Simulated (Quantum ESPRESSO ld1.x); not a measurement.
Results of a calculation; reference values are marked as such.
All-electron atom: the astatine ion At+ in [Hg] 6p4.

Level of theory: Dirac Kohn-Sham, revPBE, spin-unpolarised, spherical densities, point nucleus; open shells are shared between the two j in proportion to 2j + 1 (ld1.x of Quantum ESPRESSO 7.5).

Energy parts (eV):
| part | energy |
|---|---|
| total | -623894 |
| kinetic | 736951 |
| electron-nucleus | -1587124 |
| Hartree | 237596 |
| exchange-correlation | -11317 |

Orbitals (lengths in bohr, moments of r in powers of bohr):
orbital     occ.  eigenvalue (eV)      <r>   <1/r>
1s1/2          2         -95769.5  0.01528   107.4
2s1/2          2         -17352.2  0.06355   26.72
2p1/2          2         -16682.9  0.05196   26.64
2p3/2          4         -14082.2  0.06126   20.80
3s1/2          2         -4239.66   0.1652   9.780
3p1/2          2         -3937.51   0.1559   9.682
3p3/2          4         -3351.20   0.1728   8.149
3d3/2          4         -2861.33   0.1498   8.051
3d5/2          6         -2738.10   0.1549   7.719
4s1/2          2         -1005.27   0.3630   4.167
4p1/2          2         -872.848   0.3632   4.054
4p3/2          4         -726.448   0.3983   3.526
4d3/2          4         -512.395   0.4000   3.334
4d5/2          6         -485.105   0.4110   3.218
4f5/2          6         -206.211   0.4149   2.906
4f7/2          8         -199.718   0.4208   2.861
5s1/2          2         -194.688   0.7894   1.770
5p1/2          2         -147.459   0.8350   1.651
5p3/2          4         -117.675   0.9205   1.458
5d3/2          4         -50.6474    1.101   1.198
5d5/2          6         -46.7278    1.138   1.154
6s1/2          2         -27.6651    1.925  0.6751
6p1/2    1.33333         -16.8604    2.270  0.5659
6p3/2    2.66667         -13.5037    2.565  0.4941

The highest occupied level is 6p3/2 at -13.504 eV. Summed over all electrons, <r^2> = 63.96 bohr^2, which gives a Langevin (diamagnetic) susceptibility term of -50.7 x 10^-6 cm^3/mol. For comparison, the ionisation energy in NIST's Atomic Spectra Database is 17.88 eV (semi-empirical). In exact Kohn-Sham theory the highest level is minus the ionisation energy, but local and semilocal functionals leave it too shallow, through self-interaction and a potential that decays too fast; potentials with the right tail come closer.

Beside tabulated values, note that spin-unpolarised runs miss the spin-polarisation part of the exchange energy of open shells.

Cost: the run behind this took 1.5 s (wall time) on one thread of Intel Xeon at 2.6 GHz. The host was shared, so the time is rough.
